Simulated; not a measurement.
Reactions of `C=C[B](C)[InH2]`.

Gas-phase electronic energies from the program, PBE0-D4/def2-TZVP geometries. CCSD(T)/CBS is the MP2 limit (def2-TZVPP, def2-QZVPP) plus CCSD(T) − MP2 in def2-TZVPP, frozen cores. This one scheme is used for every species. Functionals use def2-TZVPP. def2 core potentials past Kr. For Ga, In outer-core shells are correlated without core-valence functions, which leaves a few kJ/mol of doubt a bond. Scalar relativity is left out up to krypton. One conformer a species, not always the lowest.

```
                                                         reaction  PBE0-D4 (kJ/mol)  B2PLYP (kJ/mol)  r2SCAN-D4 (kJ/mol)
                  `C=C[B](C)[InH2]` + NH₃ → `C=CB(C)N` + `[InH3]`              -142             -146                -145
                   `C=C[B](C)[InH2]` + H₂ → `C[BH][InH2]` + `C=C`                 8                1                  10
`C=C[B](C)[InH2]` + `[OH][GaH2]` → `C=C[O][GaH2]` + `C[BH][InH2]`                77               79                  75
              `C=C[B](C)[InH2]` + `BCl` → `C=CB(C)BCl` + `[InH3]`                -1                5                  -1
            `C=C[B](C)[InH2]` + SiH₄ → `C=CB(C)[SiH3]` + `[InH3]`                 4               13                   6
 `C=C[B](C)[InH2]` + `[F][GaH2]` → `C=C[B](C)[GaH][F]` + `[InH3]`                -2                1                  -1
                 `C=C[B](C)[InH2]` + HCl → `C=CB(C)Cl` + `[InH3]`              -115             -118                -120
              `C=C[B](C)[InH2]` + `C=N` → `C=CB(C)C=N` + `[InH3]`               -19              -19                 -22
             `C=C[B](C)[InH2]` + `NCF` → `C=CNCF` + `C[BH][InH2]`                59               62                  58
               `C=C[B](C)[InH2]` + HCl → `C[B](Cl)[InH2]` + `C=C`               -78              -81                 -80
```

(1) Give the CCSD(T)/CBS values in the same order. (Best estimate.)

Largest T1 diagnostic: 0.015, for `C=C[O][GaH2]`.

## Answers

(1) Computed: -135, 9, 88, 10, 16, 4, -108, -13, 69, -77 kJ/mol.

Wall times of runs on species here (2 to 14 atoms): PBE0-D4/def2-TZVPP single point (22 runs), 0.05 to 7.5 s each on 2 to 4 threads, plus one NVIDIA H100 GPU for one of the runs; PBE0-D4/def2-TZVP vibrational analysis (19 runs), 0.15 s to 3.3 min each on 2 to 4 threads, plus one NVIDIA H100 GPU for 2 of the runs. They ran on various AMD EPYC, Arm Neoverse and Intel Xeon processors (where recorded). Some hosts and some GPUs were shared, and the program was a development build.
